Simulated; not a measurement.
Species: Pt+. Configuration: [Kr] 4d10 4f14 5s2 5p5 5d9 6d1 (not the ground configuration). Method: scalar-relativistic Kohn-Sham, r2SCAN, spin-polarised, spherical densities, finite nucleus; open shells are filled with parallel spins first (spin-orbit coupling, left out, can overturn this in heavy ions); meta-GGA in the generalised Kohn-Sham scheme; Fermi nuclear charge, rms radius 5.427 fm; computed with a radial shooting solver on a logarithmic mesh with Libxc functionals.

Radial electron density D(r) = 4 pi r^2 rho(r):

r (bohr)   D(r) (e/bohr)    spin D(r)
0.0007552          6.398   -0.0000128
0.001048           10.49   -0.0000181
0.001455           16.89   -0.0000207
0.00202            26.50  -0.00000704
0.002804           40.17    0.0000662
0.003893           58.02     0.000326
0.005404           78.48      0.00112
0.007502           97.16      0.00332
0.01041            107.4      0.00890
0.01446            104.8       0.0214
0.02007            96.40       0.0444
0.02786            101.4       0.0751
0.03867            128.2       0.0922
0.05326            145.9       0.0725
0.07393            126.2       0.0652
0.1026             114.5        0.179
0.1425             134.8        0.219
0.1978             105.6     -0.00997
0.2746             72.48        0.248
0.3811             87.11        0.491
0.5291             59.57      -0.0276
0.7345             26.93        0.935
1.02               18.53         2.11
1.415              10.79         1.42
1.965              3.932        0.425
2.706             0.9437       0.0953
3.756             0.2370        0.139
5.214             0.2095        0.205
7.239             0.1368        0.137
10.05            0.03023       0.0302
13.95           0.001531      0.00153

D(r) has 5 maxima, at r = 0.0115, 0.0528, 0.147, 0.384, 5.05 bohr, and minima at 0.0221, 0.0947, 0.272, 4.44 bohr, inside which lie 1.88, 11.02, 30.04, 76.22 electrons.

Timing: the calculation behind this took 0.29 s on one thread of Arm Neoverse V1. The host was shared with other jobs.
